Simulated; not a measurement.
Isolated molecules relaxed with PBE0-D4/def2-TZVP; ΔE leaves out vibrations. CBS: MP2 limit from def2 TZ/QZ plus the TZ coupled-cluster correction, frozen cores. Functionals use def2-TZVPP. B3LYP here is the variant with VWN-RPA as its local correlation; programs differ in this. One conformer a species, not always the lowest.

Reaction (ligand exchange at a B–S bond): `CBSCC` + `NC[SiH3]` → `CBNC[SiH3]` + `CCS`

`CBSCC`:

Cartesian coordinates in Å:
```
C -1.010 -2.426 -1.283
B -0.056 -1.327 -0.719
S -0.719 0.105 0.077
C 0.739 1.085 0.561
C 0.308 2.353 1.269
H -2.074 -2.226 -1.146
H -0.777 -3.391 -0.818
H -0.819 -2.566 -2.354
H 1.136 -1.424 -0.808
H 1.307 1.312 -0.341
H 1.361 0.466 1.208
H -0.317 2.973 0.624
H -0.263 2.127 2.172
H 1.183 2.940 1.559
```

`NC[SiH3]`:

Z-matrix (Å, degrees):
```
C
Si 1 1.883
N 1 1.458 2 110.1
H 1 1.102 2 109.4 3 -127.3
H 1 1.095 2 107.0 3 118.1
H 2 1.489 1 110.0 3 174.3
H 2 1.490 1 109.4 3 55.2
H 2 1.485 1 111.0 3 -64.6
H 3 1.012 1 111.3 2 178.1
H 3 1.012 1 110.9 2 -62.8
```

`CBNC[SiH3]`:

Cartesian coordinates in Å:
```
C 2.578 -0.488 -0.484
B 1.330 -0.134 0.397
N 0.044 -0.521 0.034
C -1.189 -0.229 0.739
Si -2.326 0.903 -0.261
H 3.102 0.424 -0.789
H 2.343 -1.058 -1.388
H 3.307 -1.065 0.097
H 1.441 0.487 1.422
H -0.088 -1.033 -0.827
H -1.721 -1.150 1.005
H -0.937 0.266 1.680
H -1.678 2.224 -0.463
H -2.576 0.286 -1.594
H -3.630 1.088 0.433
```

`CCS`:

Cartesian coordinates in Å:
```
C 0.873 -0.107 0.394
C -0.251 0.446 -0.457
S -1.910 0.045 0.155
H 0.787 0.239 1.425
H 1.843 0.210 0.000
H 0.856 -1.199 0.404
H -0.230 1.538 -0.467
H -0.166 0.118 -1.495
H -1.803 -1.289 0.041
```

(1) Is it downhill or uphill in electronic energy at CCSD(T)/CBS, and by how much? (An estimate is asked.)

(2) What do these levels give: PBE-D4, r2SCAN-D4, PBE0-D4, B3LYP-D4, ωB97M-V, B2PLYP, PBE, r2SCAN, MP2/def2-TZVPP, CCSD(T)/def2-TZVPP, HF/def2-QZVPP, HF/CBS(def2)? (Best estimate.)

Largest T1 diagnostic among the species: 0.012.

Results:

(1) The program gave: Downhill: ΔE = -0.50 eV.

(2) Computed: PBE-D4 -0.47, r2SCAN-D4 -0.47, PBE0-D4 -0.48, B3LYP-D4 -0.54, ωB97M-V -0.52, B2PLYP -0.52, PBE -0.47, r2SCAN -0.47, MP2/def2-TZVPP -0.49, CCSD(T)/def2-TZVPP -0.52, HF/def2-QZVPP -0.55, HF/CBS(def2) -0.55 eV.

Wall-clock times of runs on species here (9 to 15 atoms): PBE-D4/def2-TZVPP single point (4 runs), 1.7 to 3.4 s each; r2SCAN-D4/def2-TZVPP single point (4 runs), 2.3 to 7 s each; B97M-V/def2-TZVPP single point (2 runs), 3.8 to 7.5 s each; wB97M-V/def2-TZVPP single point (4 runs), 4.5 to 16 s each; PBE0-D4/def2-TZVP relaxation (4 runs), 11 to 29 s each; CCSD(T)/def2-TZVPP single point (4 runs), 15 s to 5.7 min each. They ran on 2 to 4 threads of various Arm Neoverse and Intel Xeon processors. The hosts were shared with other jobs. The program was a development build.
